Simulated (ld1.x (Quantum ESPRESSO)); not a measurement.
**Ra: TM pseudisation with PBEsol, fully relativistic reference atom.**

Ra, norm-conserving Troullier–Martins (Kleinman–Bylander form), made with ld1.x (Quantum ESPRESSO) 7.5 (PBEsol, fully relativistic). Core [Xe] 4f14 5d10 6s2, reference 6p6 6d0 7s2 7p0. Waves: 6p (bound): rc 2.75 bohr; 6d (bound, empty): rc 4.20 bohr; 7s (bound): rc 4.20 bohr. Local part: the s channel. Core correction: a·sin(br)/r model core inside 2.40 bohr.

Open shells are filled in proportion to 2j + 1 (rel_dist='average').

Poles of the logarithmic derivatives, all-electron (AE) and pseudo (PS). s: poles at 0.4, 3.5 (AE) and 0.4, 2.3, 4.6 (PS) Ry. p1/2: poles at -1.5, 1.0, 4.2 (AE) and -1.5, 1.5 (PS) Ry. p3/2: poles at -1.1, 1.3, 4.7 (AE) and -1.1, 1.8 (PS) Ry. d3/2: poles at 0.2, 2.5 (AE) and 0.2, 2.9 (PS) Ry. d5/2: poles at 0.2, 2.6 (AE) and 0.2, 3.0 (PS) Ry. Test radius 4.56 bohr.

* Cutoffs needed: 15 Ry and 25 Ry (the cutoffs (Ry, on a coarse ladder) from which the occupation-weighted sum of valence levels, in a spherical-Bessel basis at the reference potential, stays within 10 and 1 mRy of its value at 400 Ry)
* Ghost test: no extra level below or beside the all-electron valence levels (p1/2, p3/2, d3/2, d5/2, s, f tested) (spherical-Bessel basis up to 400 Ry, 20 bohr box)
* Largest excitation error: -528 meV (all-electron minus pseudo) for 6p6 6d0 7s0 7p2, out of 7 test configurations

The calculation behind this needed 2.5 s of wall time on one thread (processor not recorded).
